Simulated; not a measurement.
Results of a calculation; reference values are marked as such.
Species: Fr. Configuration: [Rn] 7s1.

Code: a radial shooting solver on a logarithmic mesh with Libxc functionals. Model: scalar-relativistic Kohn-Sham, LDA (Slater exchange, VWN5 correlation), spin-polarised, spherical densities, finite nucleus; open shells are filled with parallel spins first (spin-orbit coupling, left out, can overturn this in heavy ions); Fermi nuclear charge, rms radius 5.6951 fm.

Energy parts (Ry):
part                        energy
total                  -48471.9533
kinetic                 55739.5521
electron-nucleus      -121729.1787
Hartree                 18348.4556
exchange-correlation     -830.7822

Orbitals (lengths in bohr, moments of r in powers of bohr; <r^-3> diverges for s and p1/2; r(90%) holds 90 % of the orbital's charge):
| orbital | occ. | eigenvalue (Ry) | r(90%) | <r^-3> |
|---|---|---|---|---|
| 1s up | 1 | -7440.412 | 0.0273 | - |
| 1s down | 1 | -7440.412 | 0.0273 | - |
| 2s up | 1 | -1361.402 | 0.0970 | - |
| 2s down | 1 | -1361.402 | 0.0970 | - |
| 2p up | 3 | -1151.892 | 0.0935 | 37560 |
| 2p down | 3 | -1151.891 | 0.0935 | 37560 |
| 3s up | 1 | -335.8071 | 0.236 | - |
| 3s down | 1 | -335.8070 | 0.236 | - |
| 3p up | 3 | -276.7320 | 0.245 | 8911 |
| 3p down | 3 | -276.7319 | 0.245 | 8911 |
| 3d up | 5 | -220.7910 | 0.230 | 1039 |
| 3d down | 5 | -220.7908 | 0.230 | 1039 |
| 4s up | 1 | -81.17318 | 0.502 | - |
| 4s down | 1 | -81.17297 | 0.502 | - |
| 4p up | 3 | -61.82284 | 0.543 | 2271 |
| 4p down | 3 | -61.82260 | 0.543 | 2271 |
| 4d up | 5 | -40.80363 | 0.581 | 237.8 |
| 4d down | 5 | -40.80337 | 0.581 | 237.8 |
| 4f up | 7 | -17.96986 | 0.622 | 51.12 |
| 4f down | 7 | -17.96959 | 0.622 | 51.12 |
| 5s up | 1 | -16.29035 | 1.06 | - |
| 5s down | 1 | -16.28984 | 1.06 | - |
| 5p up | 3 | -10.55098 | 1.21 | 488.7 |
| 5p down | 3 | -10.55030 | 1.21 | 488.7 |
| 5d up | 5 | -4.23986 | 1.52 | 38.49 |
| 5d down | 5 | -4.23881 | 1.52 | 38.49 |
| 6s up | 1 | -2.10465 | 2.53 | - |
| 6s down | 1 | -2.10255 | 2.52 | - |
| 6p up | 3 | -0.90755 | 3.34 | 60.99 |
| 6p down | 3 | -0.90127 | 3.31 | 61.68 |
| 7s up | 1 | -0.18354 | 7.87 | - |
| 7s down | 0 | -0.15095 | 8.20 | - |

The highest occupied level is 7s up at -2.497 eV. Summed over all electrons, <r^2> = 98.48 bohr^2, which gives a Langevin (diamagnetic) susceptibility term of -78 x 10^-6 cm^3/mol.

Run time: the run behind this needed 0.32 s on one thread (processor not recorded).
